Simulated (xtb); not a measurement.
C$_{2}$H$_{6}$Cd, charge +2, singlet, geometry from GFN2-xTB of the parent state (such geometries of metal compounds can be far from the true shape) (a state made from the parent by changing its charge).

The xtb input:
```
$ xtb mol.xyz --gfn 0 --chrg 2 --uhf 0 --json

# file mol.xyz
9

Cd    -0.00037268     0.00343970     0.00023157
C      1.73182186     0.27276271    -1.39398400
H      2.38256325    -0.58009537    -1.20848620
H      2.17886356     1.22547614    -1.11533101
H      1.29760715     0.27539917    -2.39231866
C     -1.72996139    -0.28993399     1.39282796
H     -2.18648018    -1.22965941     1.08664593
H     -2.37381884     0.57386956     1.23647050
H     -1.29200896    -0.32706786     2.38884011
```

### Question
What total energy does GFN0-xTB in xtb give?

### Answer
-9.277893 Ry

### Question
Estimate the partial charges in atom order that GFN0-xTB returns for this input.

### Answer
Cd1 0.18, C2 -0.24, H3 0.38, H4 0.39, H5 0.38, C6 -0.24, H7 0.38, H8 0.39, H9 0.38
